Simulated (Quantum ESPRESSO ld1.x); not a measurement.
Species: the gadolinium ion Gd19+. Configuration: [Kr] 4d9.

All-electron calculation, scalar-relativistic Kohn-Sham, LDA (Slater exchange, Perdew-Wang correlation), spin-polarised, spherical densities, point nucleus; open shells are filled with parallel spins first. Program: ld1.x of Quantum ESPRESSO 7.5.

Energy parts (eV):
part                     energy
total                 -302948.0
kinetic                325530.5
electron-nucleus      -716979.6
Hartree                 94566.0
exchange-correlation    -6064.9

Orbitals (lengths in bohr, moments of r in powers of bohr; r(max) is where P^2 peaks; r(90%) holds 90 % of the orbital's charge):
| orbital | occ. | eigenvalue (eV) | r(90%) | r(max) | <r^4> | <r> |
|---|---|---|---|---|---|---|
| 1s up | 1 | -50539.7 | 0.0396 | 0.014 | 1.143e-06 | 0.02192 |
| 1s down | 1 | -50539.7 | 0.0396 | 0.014 | 1.143e-06 | 0.02192 |
| 2s up | 1 | -8749.99 | 0.144 | 0.079 | 0.0001820 | 0.09335 |
| 2s down | 1 | -8749.32 | 0.144 | 0.079 | 0.0001820 | 0.09335 |
| 2p up | 3 | -7842.53 | 0.134 | 0.064 | 0.0001359 | 0.08241 |
| 2p down | 3 | -7841.98 | 0.134 | 0.064 | 0.0001359 | 0.08240 |
| 3s up | 1 | -2316.09 | 0.358 | 0.224 | 0.006984 | 0.2442 |
| 3s down | 1 | -2315.65 | 0.358 | 0.224 | 0.006979 | 0.2442 |
| 3p up | 3 | -2034.94 | 0.363 | 0.221 | 0.007290 | 0.2426 |
| 3p down | 3 | -2034.47 | 0.363 | 0.221 | 0.007285 | 0.2426 |
| 3d up | 5 | -1663.72 | 0.343 | 0.179 | 0.005779 | 0.2207 |
| 3d down | 5 | -1663.11 | 0.343 | 0.179 | 0.005774 | 0.2206 |
| 4s up | 1 | -820.026 | 0.758 | 0.507 | 0.1436 | 0.5320 |
| 4s down | 1 | -818.461 | 0.758 | 0.507 | 0.1437 | 0.5321 |
| 4p up | 3 | -722.836 | 0.798 | 0.524 | 0.1743 | 0.5545 |
| 4p down | 3 | -721.294 | 0.798 | 0.524 | 0.1746 | 0.5546 |
| 4d up | 5 | -588.682 | 0.848 | 0.532 | 0.2180 | 0.5764 |
| 4d down | 4 | -587.166 | 0.848 | 0.532 | 0.2186 | 0.5766 |

The highest occupied level is 4d down at -587.17 eV. Summed over all electrons, <r^2> = 7.338 bohr^2, which gives a Langevin (diamagnetic) susceptibility term of -5.81 x 10^-6 cm^3/mol. For comparison, the ionisation energy in NIST's Atomic Spectra Database is 601 eV (theoretical). In exact Kohn-Sham theory the highest level is minus the ionisation energy, but local and semilocal functionals leave it too shallow, through self-interaction and a potential that decays too fast; potentials with the right tail come closer. Spin moment in Bohr magnetons: 1.

Run time: the run behind this needed 1.6 s of wall time on one thread (processor not recorded).
